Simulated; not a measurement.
The gradient vanishes at this geometry of [H3O4Si]−.

```xyz
8

O     -1.3130     0.8536     0.5728
Si    -0.0838     0.0544     0.0366
O     -0.4413    -1.1624    -1.0824
O      1.0862     0.9749    -0.7659
O      0.8176    -0.7641     1.2106
H     -1.3073    -0.9794    -1.4573
H      0.9752     1.8935    -0.5053
H      0.2665    -0.8705     1.9908
```
Charge -1, spin multiplicity 1.

Minimum or saddle, according to B3LYP (VWN5)/def2-TZVPD, unrestricted as run?

Minimum. Harmonic wavenumbers (cm⁻¹): 124, 125, 170, 309, 310, 359, 390, 390, 711, 795, 796, 902, 902, 925, 1122, 3856, 3856, 3856. No other multiplicity that converged ends lower. At this point <S²> = 0.00.
